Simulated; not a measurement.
Basis-set extrapolation for CH6Al2Si (PBE0-D4/def2-TZVP geometry, frozen core, the Gaussian-basis code of the program). Multiplicity 1, RHF reference.

```json
{"": "HF", "def2-TZVPP": "-814.108930", "def2-QZVPP": "-814.133539"}
{"": "MP2 correlation", "def2-TZVPP": "-0.460138", "def2-QZVPP": "-0.491246"}
{"": "CCSD(T) correlation", "def2-TZVPP": "-0.532436", "def2-QZVPP": "not run"}
```

Energies in hartree. Use E(X) = E(∞) + A·exp(−7.88·√X) for Hartree–Fock and E(X) = E(∞) + B·X^(−2.97) for correlation, with X = 3 and 4, and add CCSD(T) minus MP2 of the smaller set to the MP2 limit.

Q: What is the CCSD(T) energy at the basis-set limit?

A: HF limit: -814.133539 + (-0.024609) × 0.13774 = -814.13693. MP2 limit: -0.491246 + (-0.031108) × 0.74074 = -0.51429. Higher-order term: -0.532436 − (-0.460138) = -0.07230. Total: -814.72352 hartree, 215.7 kJ/mol below CCSD(T)/def2-TZVPP.

Wall-clock times of runs on this molecule (10 atoms): PBE0-D4/def2-TZVPP single point, 5.5 s; CCSD(T)/def2-TZVPP single point, 8 min. They ran on 2 threads of Arm Neoverse V1. The hosts were shared, so the times are rough. The program was a development build.
